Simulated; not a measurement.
# Nudged elastic band run: ClFH$_{6}$OW

input.yaml

```yaml
crystal:
  periodic: [false, false, false]
  atoms:
    - { symbol: W, position_ang: [0.10827, 0.251312, 0.064397] }
    - { symbol: O, position_ang: [0.617469, -0.284519, 1.849005] }
    - { symbol: H, position_ang: [0.801228, -1.20695, 2.10038] }
    - { symbol: H, position_ang: [0.357454, -0.586587, -1.364056] }
    - { symbol: F, position_ang: [1.313661, 1.370582, -0.862692] }
    - { symbol: H, position_ang: [-1.408268, 1.003206, 0.209136] }
    - { symbol: H, position_ang: [0.046107, -1.431417, 0.041689] }
    - { symbol: H, position_ang: [-1.250274, -0.468899, -0.637836] }
    - { symbol: Cl, position_ang: [0.48161, 2.617671, 2.142124] }
    - { symbol: H, position_ang: [0.710243, 1.383402, 2.559352] }
basis:
  gaussian: { orbitals: def2-SVP }
hamiltonian:
  xc: pbe
  dispersion: d4
neb:
  order_check: false
  images: 7
  f_tol: 0.03
  max_iterations: 60
  final_atoms:
    - { symbol: W, position_ang: [-0.3179004, 0.3348985, 0.17163496] }
    - { symbol: O, position_ang: [1.21277078, 0.04318948, 1.99356787] }
    - { symbol: H, position_ang: [0.8609485, -0.60653789, 2.63480045] }
    - { symbol: H, position_ang: [1.12887479, 0.68372921, -0.62300715] }
    - { symbol: F, position_ang: [-1.00754785, -1.10570679, 1.20108646] }
    - { symbol: H, position_ang: [0.62585526, -0.92389871, -0.41576855] }
    - { symbol: H, position_ang: [-0.40285998, 0.06333834, -1.48678192] }
    - { symbol: H, position_ang: [-1.75180603, 0.73981773, -0.66399984] }
    - { symbol: Cl, position_ang: [0.08082984, 2.53916001, 0.80687049] }
    - { symbol: H, position_ang: [1.34833508, 0.87981112, 2.48309625] }
  initial_path:
    images:
      - { positions_ang: [[0.10827, 0.251312, 0.064397], [0.617469, -0.284519, 1.849005], [0.801228, -1.20695, 2.10038], [0.357454, -0.586587, -1.364056], [1.313661, 1.370582, -0.862692], [-1.408268, 1.003206, 0.209136], [0.046107, -1.431417, 0.041689], [-1.250274, -0.468899, -0.637836], [0.48161, 2.617671, 2.142124], [0.710243, 1.383402, 2.559352]] }
      - { positions_ang: [[0.03491643, 0.20227171, 0.0642817], [0.62153071, -0.26897335, 1.93286557], [0.58338833, -1.06963032, 2.26611556], [0.62196441, -0.37058192, -1.15431258], [0.9028047, 1.49690871, -0.55750857], [-1.50264706, 0.7106216, 0.32009048], [0.02190853, -1.48297359, -0.02110906], [-1.13775134, -0.28578194, -0.86056769], [0.76603634, 2.4615788, 1.74077841], [0.86534895, 1.2543613, 2.37086518]] }
      - { positions_ang: [[-0.03843715, 0.15323143, 0.0641664], [0.62559242, -0.25342769, 2.01672614], [0.36554865, -0.93231064, 2.43185112], [0.88647481, -0.15457685, -0.94456916], [0.49194841, 1.62323542, -0.25232513], [-1.59702611, 0.41803721, 0.43104496], [-0.00228995, -1.53453018, -0.08390712], [-1.02522868, -0.10266489, -1.08329939], [1.05046268, 2.3054866, 1.33943281], [1.02045491, 1.1253206, 2.18237837]] }
      - { positions_ang: [[-0.11179072, 0.10419114, 0.0640511], [0.62965413, -0.23788204, 2.1005867], [0.14770898, -0.79499095, 2.59758667], [1.15098522, 0.06142823, -0.73482574], [0.08109211, 1.74956213, 0.0528583], [-1.69140517, 0.12545281, 0.54199944], [-0.02648842, -1.58608678, -0.14670518], [-0.91270602, 0.08045217, -1.30603108], [1.33488903, 2.1493944, 0.93808722], [1.17556086, 0.99627989, 1.99389155]] }
      - { positions_ang: [[-0.1851443, 0.05515086, 0.0639358], [0.63371584, -0.22233638, 2.18444727], [-0.07013069, -0.65767127, 2.76332223], [1.41549562, 0.2774333, -0.52508232], [-0.32976418, 1.87588884, 0.35804174], [-1.78578422, -0.16713158, 0.65295392], [-0.0506869, -1.63764337, -0.20950323], [-0.80018335, 0.26356922, -1.52876277], [1.61931537, 1.99330219, 0.53674163], [1.33066681, 0.86723919, 1.80540474]] }
      - { positions_ang: [[-0.21833332, 0.12508777, 0.09086059], [0.77847957, -0.15595492, 2.13672742], [0.16263911, -0.64488793, 2.73119179], [1.34384042, 0.37900728, -0.54956353], [-0.4992101, 1.13048993, 0.56880292], [-1.18287435, -0.35632337, 0.38577331], [-0.13873017, -1.21239794, -0.52882291], [-1.03808902, 0.38263135, -1.31257204], [1.23469399, 2.12976665, 0.60427384], [1.33508388, 0.87038217, 1.97482761]] }
      - { positions_ang: [[-0.25152235, 0.19502468, 0.11778538], [0.92324331, -0.08957345, 2.08900757], [0.3954089, -0.63210458, 2.69906134], [1.27218521, 0.48058125, -0.57404474], [-0.66865601, 0.38509103, 0.7795641], [-0.57996448, -0.54551515, 0.11859269], [-0.22677344, -0.78715251, -0.84814258], [-1.27599469, 0.50169348, -1.09638131], [0.85007261, 2.2662311, 0.67180606], [1.33950095, 0.87352515, 2.14425049]] }
      - { positions_ang: [[-0.28471138, 0.26496159, 0.14471017], [1.06800704, -0.02319198, 2.04128772], [0.6281787, -0.61932123, 2.66693089], [1.20053, 0.58215523, -0.59852595], [-0.83810193, -0.36030788, 0.99032528], [0.02294539, -0.73470693, -0.14858793], [-0.31481671, -0.36190709, -1.16746225], [-1.51390036, 0.62075561, -0.88019058], [0.46545122, 2.40269555, 0.73933827], [1.34391802, 0.87666814, 2.31367337]] }
      - { positions_ang: [[-0.3179004, 0.3348985, 0.17163496], [1.21277078, 0.04318948, 1.99356787], [0.8609485, -0.60653789, 2.63480045], [1.12887479, 0.68372921, -0.62300715], [-1.00754785, -1.10570679, 1.20108646], [0.62585526, -0.92389871, -0.41576855], [-0.40285998, 0.06333834, -1.48678192], [-1.75180603, 0.73981773, -0.66399984], [0.08082984, 2.53916001, 0.80687049], [1.34833508, 0.87981112, 2.48309625]] }
```

Run as:

```bash
$ dft run input.yaml --threads 2 --pin off --max-ram 3072MiB --backend cpu --events-out ev --progress --plain --runs-dir out
```

Output, in part (warnings, iteration lines):

```
NEB end point (image 0): max|allowed force component| = 2.990e-2 eV/Å (the criterion of neb.relax_end_points is 1.000e-2)
NEB end point (image 8): max|allowed force component| = 2.139e-2 eV/Å (the criterion of neb.relax_end_points is 1.000e-2)
NEB iter   1: max|band force component| = 7.967e2 eV/Å  barrier→ = 214.1802 eV  barrier← = 214.6073 eV  Δτ_max = 0.2000 Å  (546 SCF iters)
NEB iter   2: max|band force component| = 3.352e2 eV/Å  barrier→ = 110.2462 eV  barrier← = 110.6733 eV  Δτ_max = 0.2000 Å  (333 SCF iters)
NEB iter   3: max|band force component| = 1.920e2 eV/Å  barrier→ = 62.9497 eV  barrier← = 63.3768 eV  Δτ_max = 0.2000 Å  (281 SCF iters)
NEB iter   4: max|band force component| = 1.017e2 eV/Å  barrier→ = 30.9945 eV  barrier← = 31.4216 eV  Δτ_max = 0.1993 Å  (286 SCF iters)
NEB iter   5: max|band force component| = 4.661e1 eV/Å  barrier→ = 14.0174 eV  barrier← = 14.4444 eV  Δτ_max = 0.2000 Å  (272 SCF iters)
NEB iter   6: max|band force component| = 2.118e1 eV/Å  barrier→ = 6.8118 eV  barrier← = 7.2388 eV  Δτ_max = 0.2000 Å  (273 SCF iters)
NEB iter   7: max|band force component| = 9.517e0 eV/Å  barrier→ = 3.6387 eV  barrier← = 4.0658 eV  Δτ_max = 0.2000 Å  (263 SCF iters)
NEB iter   8: max|band force component| = 5.152e0 eV/Å  barrier→ = 2.2030 eV  barrier← = 2.6300 eV  Δτ_max = 0.2000 Å  (273 SCF iters)
NEB iter   9: max|band force component| = 2.335e0 eV/Å  barrier→ = 1.4906 eV  barrier← = 1.9176 eV  Δτ_max = 0.2000 Å  (261 SCF iters)
NEB iter  10: max|band force component| = 1.389e0 eV/Å  barrier→ = 0.9940 eV  barrier← = 1.4210 eV  Δτ_max = 0.2000 Å  (264 SCF iters)
NEB iter  11: max|band force component| = 1.271e0 eV/Å  barrier→ = 0.5512 eV  barrier← = 0.9782 eV  Δτ_max = 0.2000 Å  (256 SCF iters)
NEB iter  12: max|band force component| = 1.592e0 eV/Å  barrier→ = 0.3691 eV  barrier← = 0.7961 eV  Δτ_max = 0.1993 Å  (249 SCF iters)
NEB iter  13: max|band force component| = 1.401e0 eV/Å  barrier→ = 0.3593 eV  barrier← = 0.7864 eV  Δτ_max = 0.1999 Å  (248 SCF iters)
NEB iter  14: max|band force component| = 1.041e0 eV/Å  barrier→ = 0.3146 eV  barrier← = 0.7417 eV  Δτ_max = 0.2000 Å  (241 SCF iters)
NEB iter  15: max|band force component| = 1.315e0 eV/Å  barrier→ = 0.2993 eV  barrier← = 0.7264 eV  Δτ_max = 0.1012 Å  (252 SCF iters)
NEB iter  16: max|band force component| = 6.929e-1 eV/Å  barrier→ = 0.2337 eV  barrier← = 0.6607 eV  Δτ_max = 0.1007 Å  (237 SCF iters)
NEB iter  17: max|band force component| = 3.667e-1 eV/Å  barrier→ = 0.2230 eV  barrier← = 0.6500 eV  CI = image 2  Δτ_max = 0.1017 Å  (240 SCF iters)
NEB iter  18: max|band force component| = 4.293e-1 eV/Å  barrier→ = 0.2388 eV  barrier← = 0.6658 eV  CI = image 2  Δτ_max = 0.0505 Å  (242 SCF iters)
NEB iter  19: max|band force component| = 3.571e-1 eV/Å  barrier→ = 0.2430 eV  barrier← = 0.6701 eV  CI = image 2  Δτ_max = 0.0500 Å  (220 SCF iters)
NEB iter  20: max|band force component| = 2.235e-1 eV/Å  barrier→ = 0.2426 eV  barrier← = 0.6697 eV  CI = image 2  Δτ_max = 0.0501 Å  (225 SCF iters)
NEB iter  21: max|band force component| = 2.222e-1 eV/Å  barrier→ = 0.2384 eV  barrier← = 0.6655 eV  CI = image 2  Δτ_max = 0.0502 Å  (221 SCF iters)
NEB iter  22: max|band force component| = 2.142e-1 eV/Å  barrier→ = 0.2357 eV  barrier← = 0.6628 eV  CI = image 2  Δτ_max = 0.0501 Å  (224 SCF iters)
NEB iter  23: max|band force component| = 2.038e-1 eV/Å  barrier→ = 0.2348 eV  barrier← = 0.6618 eV  CI = image 2  Δτ_max = 0.0502 Å  (222 SCF iters)
NEB iter  24: max|band force component| = 2.187e-1 eV/Å  barrier→ = 0.2348 eV  barrier← = 0.6619 eV  CI = image 2  Δτ_max = 0.0502 Å  (221 SCF iters)
NEB iter  25: max|band force component| = 2.093e-1 eV/Å  barrier→ = 0.2341 eV  barrier← = 0.6612 eV  CI = image 2  Δτ_max = 0.0503 Å  (226 SCF iters)
NEB iter  26: max|band force component| = 1.334e0 eV/Å  barrier→ = 0.2356 eV  barrier← = 0.6626 eV  CI = image 1  Δτ_max = 0.0503 Å  (225 SCF iters)
NEB iter  27: max|band force component| = 1.407e0 eV/Å  barrier→ = 0.2520 eV  barrier← = 0.6791 eV  CI = image 1  Δτ_max = 0.1002 Å  (223 SCF iters)
NEB iter  28: max|band force component| = 1.756e0 eV/Å  barrier→ = 0.2910 eV  barrier← = 0.7180 eV  CI = image 1  Δτ_max = 0.2000 Å  (226 SCF iters)
NEB iter  29: max|band force component| = 8.375e-1 eV/Å  barrier→ = 0.3699 eV  barrier← = 0.7970 eV  CI = image 2  Δτ_max = 0.2000 Å  (250 SCF iters)
NEB iter  30: max|band force component| = 2.393e0 eV/Å  barrier→ = 0.2881 eV  barrier← = 0.7151 eV  CI = image 1  Δτ_max = 0.1007 Å  (247 SCF iters)
NEB iter  31: max|band force component| = 1.864e0 eV/Å  barrier→ = 0.3187 eV  barrier← = 0.7457 eV  CI = image 1  Δτ_max = 0.2000 Å  (228 SCF iters)
NEB iter  32: max|band force component| = 7.920e-1 eV/Å  barrier→ = 0.2788 eV  barrier← = 0.7059 eV  CI = image 1  Δτ_max = 0.1982 Å  (250 SCF iters)
NEB iter  33: max|band force component| = 4.673e-1 eV/Å  barrier→ = 0.2260 eV  barrier← = 0.6530 eV  CI = image 1  Δτ_max = 0.1613 Å  (247 SCF iters)
NEB iter  34: max|band force component| = 2.919e-1 eV/Å  barrier→ = 0.1776 eV  barrier← = 0.6047 eV  CI = image 1  Δτ_max = 0.1690 Å  (237 SCF iters)
NEB iter  35: max|band force component| = 9.410e-1 eV/Å  barrier→ = 0.1794 eV  barrier← = 0.6064 eV  CI = image 2  Δτ_max = 0.0874 Å  (224 SCF iters)
NEB iter  36: max|band force component| = 4.705e-1 eV/Å  barrier→ = 0.1847 eV  barrier← = 0.6118 eV  CI = image 2  Δτ_max = 0.1726 Å  (223 SCF iters)
NEB iter  37: max|band force component| = 5.489e-1 eV/Å  barrier→ = 0.2239 eV  barrier← = 0.6510 eV  CI = image 2  Δτ_max = 0.0881 Å  (247 SCF iters)
NEB iter  38: max|band force component| = 2.688e-1 eV/Å  barrier→ = 0.2334 eV  barrier← = 0.6604 eV  CI = image 2  Δτ_max = 0.0887 Å  (227 SCF iters)
NEB iter  39: max|band force component| = 3.631e-1 eV/Å  barrier→ = 0.2431 eV  barrier← = 0.6702 eV  CI = image 2  Δτ_max = 0.0436 Å  (226 SCF iters)
NEB iter  40: max|band force component| = 3.641e-1 eV/Å  barrier→ = 0.2451 eV  barrier← = 0.6722 eV  CI = image 2  Δτ_max = 0.0874 Å  (225 SCF iters)
NEB iter  41: max|band force component| = 1.450e-1 eV/Å  barrier→ = 0.2433 eV  barrier← = 0.6703 eV  CI = image 2  Δτ_max = 0.0495 Å  (225 SCF iters)
NEB iter  42: max|band force component| = 1.398e-1 eV/Å  barrier→ = 0.2409 eV  barrier← = 0.6679 eV  CI = image 2  Δτ_max = 0.1224 Å  (226 SCF iters)
NEB iter  43: max|band force component| = 1.515e-1 eV/Å  barrier→ = 0.2383 eV  barrier← = 0.6653 eV  CI = image 2  Δτ_max = 0.0410 Å  (226 SCF iters)
NEB iter  44: max|band force component| = 7.555e-2 eV/Å  barrier→ = 0.2353 eV  barrier← = 0.6623 eV  CI = image 2  Δτ_max = 0.0362 Å  (226 SCF iters)
NEB iter  45: max|band force component| = 1.406e-1 eV/Å  barrier→ = 0.2324 eV  barrier← = 0.6594 eV  CI = image 2  Δτ_max = 0.0181 Å  (221 SCF iters)
NEB iter  46: max|band force component| = 1.050e-1 eV/Å  barrier→ = 0.2309 eV  barrier← = 0.6579 eV  CI = image 2  Δτ_max = 0.0361 Å  (229 SCF iters)
NEB iter  47: max|band force component| = 9.082e-2 eV/Å  barrier→ = 0.2288 eV  barrier← = 0.6558 eV  CI = image 2  Δτ_max = 0.0362 Å  (221 SCF iters)
NEB iter  48: max|band force component| = 1.039e-1 eV/Å  barrier→ = 0.2269 eV  barrier← = 0.6540 eV  CI = image 2  Δτ_max = 0.0181 Å  (212 SCF iters)
NEB iter  49: max|band force component| = 1.124e-1 eV/Å  barrier→ = 0.2259 eV  barrier← = 0.6529 eV  CI = image 2  Δτ_max = 0.0349 Å  (213 SCF iters)
NEB iter  50: max|band force component| = 1.008e-1 eV/Å  barrier→ = 0.2229 eV  barrier← = 0.6500 eV  CI = image 2  Δτ_max = 0.0362 Å  (233 SCF iters)
NEB iter  51: max|band force component| = 1.251e-1 eV/Å  barrier→ = 0.2191 eV  barrier← = 0.6461 eV  CI = image 2  Δτ_max = 0.0725 Å  (213 SCF iters)
NEB iter  52: max|band force component| = 1.777e-1 eV/Å  barrier→ = 0.2118 eV  barrier← = 0.6388 eV  CI = image 2  Δτ_max = 0.0725 Å  (225 SCF iters)
NEB iter  53: max|band force component| = 2.218e-1 eV/Å  barrier→ = 0.1996 eV  barrier← = 0.6267 eV  CI = image 2  Δτ_max = 0.1457 Å  (226 SCF iters)
NEB iter  54: max|band force component| = 2.882e-1 eV/Å  barrier→ = 0.1777 eV  barrier← = 0.6048 eV  CI = image 2  Δτ_max = 0.2000 Å  (221 SCF iters)
NEB iter  55: max|band force component| = 9.584e-1 eV/Å  barrier→ = 0.1820 eV  barrier← = 0.6091 eV  CI = image 1  Δτ_max = 0.2000 Å  (229 SCF iters)
NEB iter  56: max|band force component| = 4.677e-1 eV/Å  barrier→ = 0.2004 eV  barrier← = 0.6274 eV  CI = image 1  Δτ_max = 0.2000 Å  (229 SCF iters)
NEB iter  57: max|band force component| = 6.521e-1 eV/Å  barrier→ = 0.2414 eV  barrier← = 0.6685 eV  CI = image 1  Δτ_max = 0.0991 Å  (249 SCF iters)
NEB iter  58: max|band force component| = 6.923e-1 eV/Å  barrier→ = 0.2357 eV  barrier← = 0.6628 eV  CI = image 1  Δτ_max = 0.0991 Å  (228 SCF iters)
NEB iter  59: max|band force component| = 6.791e-1 eV/Å  barrier→ = 0.2238 eV  barrier← = 0.6509 eV  CI = image 1  Δτ_max = 0.1010 Å  (231 SCF iters)
NEB iter  60: max|band force component| = 5.321e-1 eV/Å  barrier→ = 0.2123 eV  barrier← = 0.6393 eV  CI = image 1  Δτ_max = 0.0998 Å  (232 SCF iters)
Error: NEB band did not converge after 60 iterations: max|band force component| = 5.32e-1 eV/Å (threshold 3.0e-2); raise `neb.max_iterations` in a new run, which can start from the last band evaluated (`neb.initial_path`, with `crystal.atoms` and `neb.final_atoms` set to its first and last images), …
```

It did not converge within its limit. The band didn't meet its force threshold, so its energies are provisional: the largest band force was still 0.53 eV/Å, and over the last iterations the top moved between 0.21 and 0.24 eV. Neighbouring images lie up to 2.1 Å apart, so the band is torn or far too coarse. Inner images lie below an end point, which means an intermediate or an end that isn't the lowest structure nearby. The orbitals stay closed-shell, which can raise the energy where a bond breaks towards radicals; this wasn't checked here.

Final band (atoms are numbered from 1 in the order of the input):

```csv
image,path coordinate (Å),energy (eV),Cl9–H10 (Å),W1–Cl9 (Å),O2–H10 (Å)
0,0.00,0.000,1.32,3.17,1.82
1,1.94,0.212,1.28,2.98,3.16
2,4.03,-0.154,1.98,2.51,1.01
3,6.15,-0.151,2.17,2.46,1.00
4,8.28,-0.461,2.18,2.42,1.00
5,10.40,-0.409,2.64,2.34,0.98
6,12.53,-0.478,2.38,2.35,0.99
7,14.65,-0.395,2.66,2.34,0.98
8,16.78,-0.427,2.68,2.33,0.98
```

Run time: 16 min on 2 threads of Arm Neoverse V1, on a shared host, peak memory 0.23 GiB.
